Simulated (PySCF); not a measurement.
Isomers of C4H6ClFO.

All values: PBE0/pcSseg-1 (PySCF) at GFN2-xTB geometries, gas phase, one conformer each.

Problem. Rank by LUMO energy, highest first.
A. `[O:1]=[CH:2][C@@H:3]([CH2:4][F:5])[CH2:6][Cl:7]` with O1–C2–C3–C4 -130°, C2–C3–C4–F5 -62°, C2–C3–C6–Cl7 172°
B. `[F:1][C@@H:2]([Cl:3])[C@@H:4]1[CH2:5][CH2:6][O:7]1` with F1–C2–C4–C5 -176°
C. `[CH3:1][C:2]([CH3:3])([F:4])[C:5](=[O:6])[Cl:7]` with C1–C2–C5–O6 85°

Solution. B (0.58 eV), A (-1.19 eV), C (-1.33 eV).

Problem. Rank by the lowest IAO charge on any atom, lowest value first.
A. `[CH3:1][C@H:2]([CH2:3][F:4])[C:5](=[O:6])[Cl:7]` with C1–C2–C3–F4 167°, C1–C2–C5–O6 96°
B. `[O:1]=[CH:2][C@@H:3]([CH2:4][F:5])[CH2:6][Cl:7]` with O1–C2–C3–C4 -130°, C2–C3–C4–F5 -62°, C2–C3–C6–Cl7 172°
C. `[CH3:1][C:2]([CH3:3])([F:4])[C:5](=[O:6])[Cl:7]` with C1–C2–C5–O6 85°

Solution. C (-0.433 e), A (-0.417 e), B (-0.379 e).

All values together:

```csv
SMILES,μ (D),HOMO (eV),LUMO (eV),lowest IAO charge (e),highest IAO charge (e),lowest Hirshfeld charge (e),highest Hirshfeld charge (e)
C[C@H](CF)C(=O)Cl,3.62,-8.67,-1.16,-0.417 (C),+0.368 (C),-0.189 (O),+0.191 (C)
F[C@@H](Cl)[C@@H]1CCO1,2.90,-7.75,0.58,-0.422 (O),+0.178 (C),-0.167 (O),+0.090 (C)
CC[C@H](F)C(=O)Cl,2.53,-8.64,-1.43,-0.426 (C),+0.340 (C),-0.190 (O),+0.177 (C)
O=C[C@@H](CF)CCl,0.71,-7.86,-1.19,-0.379 (O),+0.265 (C),-0.208 (O),+0.140 (C)
CC(C)(F)C(=O)Cl,2.57,-8.59,-1.33,-0.433 (C),+0.339 (C),-0.193 (O),+0.177 (C)
```

Conformers: `[CH3:1][C@H:2]([CH2:3][F:4])[C:5](=[O:6])[Cl:7]` with C1–C2–C3–F4 167°, C1–C2–C5–O6 96°; `[F:1][C@@H:2]([Cl:3])[C@@H:4]1[CH2:5][CH2:6][O:7]1` with F1–C2–C4–C5 -176°; `[CH3:1][CH2:2][C@H:3]([F:4])[C:5](=[O:6])[Cl:7]` with C1–C2–C3–F4 -167°, C2–C3–C5–O6 -84°; `[O:1]=[CH:2][C@@H:3]([CH2:4][F:5])[CH2:6][Cl:7]` with O1–C2–C3–C4 -130°, C2–C3–C4–F5 -62°, C2–C3–C6–Cl7 172°; `[CH3:1][C:2]([CH3:3])([F:4])[C:5](=[O:6])[Cl:7]` with C1–C2–C5–O6 85°.

Timing: 5 timed runs behind this (PBE0/pcSseg-1 NMR shielding; inputs of 13 atoms) took 14 to 58 s of wall time each (median 22 s), on one thread of Arm Neoverse N1 or Intel Xeon 6975P-C (where recorded). Some hosts were shared with other jobs.
